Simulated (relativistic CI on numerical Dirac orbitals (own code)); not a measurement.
Radial Dirac CI calculation of No VIII: levels, rates and radial parameters.

Command:

```sh
python run_levels.py task.json out
```

Input:

```
atom No  Z=102  charge=7  electrons=95
nucleus A=259  rms_radius_fm=5.8989
hamiltonian dirac-coulomb  breit=on  qed=on  c_scale=1
orbitals kli  potential=per-configuration
slater_scale 1
correlation none
mixing on
configurations
  [Rn] 5f9
  [Xe] 4f14 5d10 5f11 6s2 6p4
  [Xe] 4f14 5d10 5f10 6s2 6p5
  [Xe] 4f14 5d10 5f9 6s2 6p5 6d
  [Rn] 5f8 6d
  [Xe] 4f14 5d10 5f11 6p6
  [Xe] 4f14 5d10 5f10 6s 6p6
  [Xe] 4f14 5d10 5f9 6s 6p6 6d
  [Xe] 4f14 5d10 5f10 6s2 6p4 7p
end
```

Hardware: one thread of Neoverse-V2, on a shared host. Rates were computed among at most 60 levels.

Question: How large is the problem, and how long does it take?

Answer: 27785 determinants at the lowest M give 27785 levels; 81 SCF iterations in all; about 450 s of CPU and 2.4 GiB at the peak.
